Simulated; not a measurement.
Reactions of FH3InNS, SMILES `[NH2][In]([F])[SH]`.

Program: an electronic-structure code. Geometries: PBE0-D4/def2-TZVP. ΔE: electronic, gas phase. CCSD(T)/CBS is the MP2 limit (def2-TZVPP, def2-QZVPP) plus CCSD(T) − MP2 in def2-TZVPP, frozen cores. This one scheme is used for every species. DFT in def2-TZVPP. Elements past krypton have def2 core potentials. For Br, In, Sn, Y, Zr outer-core shells are correlated without core-valence functions, which leaves a few kJ/mol of doubt a bond. Scalar relativity is left out up to krypton. Each species was taken in one conformer, which may not be the lowest.

| reaction | CCSD(T)/CBS(def2) (kJ/mol) |
| --- | --- |
| `[NH2][In]([F])[SH]` + `[NH2][Sn][OH]` → `[OH][In]([F])[SH]` + `[NH2][Sn][NH2]` | 17 |
| `[NH2][In]([F])[SH]` + `C[N](C)[Y]([NH2])[F]` → `C[N](C)[In]([F])[SH]` + `[NH2][Y]([NH2])[F]` | ? |
| `[NH2][In]([F])[SH]` + `N[SiH2]S[SiH2]F` → `[F][In]([F])[SH]` + `N[SiH2]S[SiH2]N` | 44 |
| `[NH2][In]([F])[SH]` + HBr → `[NH2][In]([F])[Br]` + H₂S | -41 |
| `[NH2][In]([F])[SH]` + H₂S → `[F][In]([SH])[SH]` + NH₃ | ? |
| `[NH2][In]([F])[SH]` + silanol → `[NH2][In]([SH])[O][SiH3]` + H–F | 8 |
| `[NH2][In]([F])[SH]` + `N=CBO` → `[F][InH][SH]` + `N=C(N)BO` | ? |
| `[NH2][In]([F])[SH]` + `[F][Zr]([SH])([SH])[SH]` → `[NH2][In]([F])[F]` + `[SH][Zr]([SH])([SH])[SH]` | 117 |
| `[NH2][In]([F])[SH]` + H₂O → `[OH][In]([F])[SH]` + NH₃ | -13 |
| `[NH2][In]([F])[SH]` + NH₃ → `[NH2][In]([NH2])[SH]` + H–F | 54 |

Q: Fill in the missing values. (An estimate is asked.)

A: The calculation gave: `[NH2][In]([F])[SH]` + `C[N](C)[Y]([NH2])[F]` → `C[N](C)[In]([F])[SH]` + `[NH2][Y]([NH2])[F]`: -2.0 kJ/mol; `[NH2][In]([F])[SH]` + H₂S → `[F][In]([SH])[SH]` + NH₃: -78.2 kJ/mol; `[NH2][In]([F])[SH]` + `N=CBO` → `[F][InH][SH]` + `N=C(N)BO`: +22.5 kJ/mol.

Largest T1 diagnostic: 0.019, for `[SH][Zr]([SH])([SH])[SH]`.

Wall times of runs on species here (2 to 14 atoms): PBE0-D4/def2-TZVPP single point (26 runs), 0.15 to 15 s each on 2 to 4 threads, plus one NVIDIA H100 GPU for 4 of the runs; PBE0-D4/def2-TZVP vibrational analysis (18 runs), 0.8 s to 2.6 min each on 2 to 4 threads, plus one NVIDIA H100 GPU for one of the runs. They ran on various AMD EPYC and Arm Neoverse processors (where recorded). Some hosts and some GPUs were shared, and the program was a development build.
